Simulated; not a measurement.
Fe2+, 24 electrons, occupied as [Ne] 3s2 3p5.5 3d6 4s0.5 (fractional occupations, a model configuration). Method: scalar-relativistic Kohn-Sham, SCAN, spin-polarised, spherical densities, finite nucleus; open shells are filled with parallel spins first; meta-GGA in the generalised Kohn-Sham scheme; Fermi nuclear charge, rms radius 3.7377 fm; computed with a radial shooting solver on a logarithmic mesh with Libxc functionals.

Normalised radial functions P(r) = r R(r), r in bohr:

```
   r/bohr * 3s down, o 3p up, + 3d up (the largest magnitude, 1.23, reaches the edge; | marks zero, & curves that meet)
 0.001925                             &*
 0.002871                             & *
 0.004283                             &  *
 0.006339                             &   *
 0.009457                             &    *
  0.01411                             +o    *
  0.02105                             + o     *
   0.0314                             +  o    *
  0.04647                             +    o *
  0.06932                             |+*      o
   0.1034                       *     | +         o
   0.1543                *            |   +        o
   0.2302                 *           |       &
   0.3433                       o     | *           +
   0.5081         o                   |                   +*
    0.758   o                         |                    +     *
    1.131           o                 |                &
    1.687                      o      |    *     +
    2.517                            o|*  +
    3.725                             &+
    5.557                             &
    8.289                             &
```

3s down: eigenvalue -115.53 eV, 2 radial nodes at r = 0.0762, 0.327 bohr, <r> = 0.811 bohr, 90 % of the charge inside 1.21 bohr. 3p up: eigenvalue -86.975 eV, 1 radial node at r = 0.298 bohr, <r> = 0.848 bohr, 90 % of the charge inside 1.30 bohr. 3d up: eigenvalue -31.480 eV, 0 radial nodes, <r> = 1.02 bohr, 90 % of the charge inside 1.73 bohr.

Run time: the calculation behind this took 0.14 s on one thread (processor not recorded).
